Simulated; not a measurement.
Reactions of `OBC#CO`.

Computed with an electronic-structure code on PBE0-D4/def2-TZVP structures; ΔE is electronic, products minus reactants. CCSD(T)/CBS is the MP2 limit (def2-TZVPP, def2-QZVPP) plus CCSD(T) − MP2 in def2-TZVPP, frozen cores. This one scheme is used for every species, atoms too. DFT in def2-TZVPP. B3LYP here is the variant with VWN-RPA as its local correlation; programs differ in this. No spin–orbit coupling; open shells (•) take unrestricted orbitals. Spin–orbit coupling would lower the free atoms: a little for B, C, O. One conformer a species, not always the lowest.

| reaction | MP2/CBS(def2) (eV) | B3LYP-D4 (eV) | HF/CBS(def2) (eV) |
| --- | --- | --- | --- |
| `OBC#CO` + NH₃ → `NC#CO` + `BO` | 1.47 | 1.35 | 1.32 |
| `OBC#CO` + H₂ → `C#CBO` + H₂O | -1.17 | -0.97 | -1.20 |
| `OBC#CO` → `B1OC=CO1` | -2.06 | -2.07 | -2.02 |
| `OBC#CO` + BH₃ → `BC#CBO` + H₂O | -1.66 | -1.55 | -1.47 |
| `OBC#CO` → B• + 2 C• + 3 H• + 2 O• | 37.57 | 36.29 | 25.52 |
| `OBC#CO` + `OCS` → `OBSCO` + `C#CO` | -0.27 | -0.21 | -0.13 |
| `OBC#CO` + `CS[SiH3]` → `CS[SiH2]BO` + `C#CO` | 0.96 | 0.95 | 1.06 |
| `OBC#CO` + `[SiH3]S` → `OBS[SiH3]` + `C#CO` | -0.10 | -0.03 | 0.07 |
| `OBC#CO` + H₂O → `OC#CO` + `BO` | 2.01 | 1.80 | 1.76 |
| `OBC#CO` + `FCCl` → `OBC(F)Cl` + `C#CO` | 0.58 | 0.59 | 0.65 |

**Question.** Give the CCSD(T)/CBS values in the same order. (Estimate.)

**Answer.** The calculation gave: 1.44, -1.18, -2.13, -1.64, 36.14, -0.25, 0.89, -0.08, 1.92, 0.55 eV.

Largest T1 diagnostic: 0.016, for `BC#CBO`.

Wall-clock times of runs on species here (2 to 12 atoms): PBE0-D4/def2-TZVPP single point (20 runs), 0.05 to 4.4 s each; CCSD(T)/def2-QZVPP single point (7 runs), 0.15 to 37 s each; CCSD(T)/def2-TZVPP single point (20 runs), 0.1 s to 4 min each; PBE0-D4/def2-TZVP vibrational analysis (18 runs), 0.15 s to 2.3 min each. They ran on 2 to 4 threads of various AMD EPYC, Arm Neoverse and Intel Xeon processors (where recorded). Some hosts were shared with other jobs. The program was a development build.
